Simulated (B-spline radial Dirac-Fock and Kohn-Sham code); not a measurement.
# Dispersion corrections for W to Bk

Level of theory: the dispersion relation over Dirac-Hartree-Slater subshell photoionisation cross sections, with the Kissel-Pratt high-energy constant (isolated atom, no bound-bound lines or fine structure); a B-spline atomic structure program. Values in electrons; * marks an element with an edge within 2 % of one of the energies, where the values are sensitive to the edge position.

```tsv
Z	element	f′ at 2984.4 eV	f″ at 2984.4 eV	f′ at 9251.7 eV	f″ at 9251.7 eV	f′ at 30000 eV	f″ at 30000 eV
74	W	-9.800	24.933	-7.138	4.581	-0.500	2.810
75	Re*	-11.226	26.115	-6.559	4.839	-0.495	2.966
76	Os	-12.384	26.243	-6.104	5.107	-0.494	3.130
77	Ir	-13.714	27.563	-5.738	5.396	-0.496	3.302
78	Pt*	-15.180	27.375	-5.432	5.695	-0.502	3.479
79	Au	-16.078	28.827	-5.176	6.005	-0.515	3.663
80	Hg	-17.973	30.319	-4.954	6.323	-0.534	3.854
81	Tl*	-21.983	31.827	-4.762	6.658	-0.559	4.052
82	Pb	-22.078	28.820	-4.605	7.001	-0.593	4.256
83	Bi	-23.301	30.271	-4.462	7.351	-0.634	4.467
84	Po	-26.068	31.912	-4.331	7.733	-0.680	4.689
85	At	-30.688	33.777	-4.227	8.123	-0.736	4.916
86	Rn*	-38.053	24.770	-4.135	8.516	-0.802	5.149
87	Fr*	-48.249	10.124	-4.076	8.912	-0.883	5.389
88	Ra	-33.270	10.666	-4.051	9.318	-0.978	5.632
89	Ac	-28.745	11.151	-4.052	9.726	-1.086	5.885
90	Th	-26.534	11.751	-4.050	10.168	-1.206	6.145
91	Pa	-25.036	12.377	-4.032	10.626	-1.337	6.414
92	U	-23.971	12.943	-4.062	11.075	-1.490	6.685
93	Np	-23.040	13.581	-4.102	11.540	-1.662	6.965
94	Pu	-22.333	14.232	-4.136	12.022	-1.854	7.252
95	Am	-21.724	14.885	-4.217	12.509	-2.075	7.545
96	Cm	-21.243	15.481	-4.334	12.988	-2.330	7.839
97	Bk	-20.754	16.277	-4.412	13.515	-2.614	8.146
```

Values without a named source are computed, but for edge energies of neutral atoms, which are taken from tables.
